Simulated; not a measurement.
The vanadium ion V3+, 20 electrons, occupied as [Ne] 3s2 3p5.75 3d2 4s0.25 (fractional occupations, a model configuration). Method: scalar-relativistic Kohn-Sham, exchange-only PBE, spin-unpolarised, spherical densities, finite nucleus; Fermi nuclear charge, rms radius 3.6002 fm; computed with a radial shooting solver on a logarithmic mesh with Libxc functionals.

Normalised radial functions P(r) = r R(r), r in bohr:

```
   r/bohr * 3p, o 4s (the largest magnitude, 1.08, reaches the edge; | marks zero, & curves that meet)
 0.004207                             *o
 0.005434                             *o
 0.007075                             *o
  0.00914                             * o
   0.0119                             * o
   0.0155                             |* o
  0.02002                             |* o
  0.02607                             | *o
  0.03367                             |  &
  0.04384                             |  o*
  0.05709                             | o   *
  0.07375                             |o      *
  0.09603                            o|          *
    0.124                          o  |            *
   0.1615                        o    |             *
   0.2103                       o     |            *
   0.2717                         o   |       *
   0.3538                            &|
    0.457                  *          |   o
    0.595       *                     |        o
   0.7748  *                          |        o
    1.001   *                         |   o
    1.303          *             o    |
    1.684               o  *          |
    2.192           o            *    |
    2.854             o              *|
    3.687                   o         *
    4.801                         o   *
    6.202                            o*
    8.076                             &
```

3p: eigenvalue -78.040 eV, 1 radial node at r = 0.347 bohr, <r> = 0.989 bohr, 90 % of the charge inside 1.51 bohr. 4s: eigenvalue -28.206 eV, 3 radial nodes at r = 0.0866, 0.367, 1.13 bohr, <r> = 2.52 bohr, 90 % of the charge inside 3.64 bohr.

The calculation behind this took 0.1 s of wall time on one thread of Arm Neoverse N1. The host was shared with other jobs.
